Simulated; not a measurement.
C$_{5}$H$_{4}$FN (`Fc1cccnc1`) at its PBE0-D4/def2-TZVP geometry, where that method's forces vanish. Total charge 0; spin multiplicity 1.

```xyz
11

F    -0.7809    1.2238   -2.1165
C    -0.4185    0.6304   -0.9763
C     0.4962   -0.4006   -0.9971
C     0.8291   -0.9729    0.2195
C     0.2343   -0.4861    1.3743
N    -0.6460    0.5084    1.3792
C    -0.9692    1.0608    0.2182
H     0.9246   -0.7341   -1.9344
H     1.5418   -1.7870    0.2711
H     0.4776   -0.9169    2.3407
H    -1.6890    1.8742    0.2215
```

(1) What forces (eV/Å) does ωB97M-V/def2-TZVPP give on these atoms? (An estimate is asked.)

Results:

(1) The program gave:
```
F1  -0.093  0.148 -0.270
C2   0.105 -0.165  0.294
C3   0.023 -0.010 -0.095
C4   0.061 -0.070  0.004
C5   0.099 -0.126  0.090
N6  -0.054  0.044  0.108
C7  -0.084  0.113 -0.112
H8  -0.035  0.029  0.067
H9  -0.061  0.069  0.003
H10 -0.022  0.039 -0.084
H11  0.062 -0.069 -0.005
```

Wall times of runs on this molecule (11 atoms): PBE0-D4/def2-TZVPP single point, 2.8 s; PBE0-D4/def2-TZVP vibrational analysis, 2.9 min. They ran on 4 threads of AMD EPYC 7B13. The hosts were shared, so the times are rough. The program was a development build.
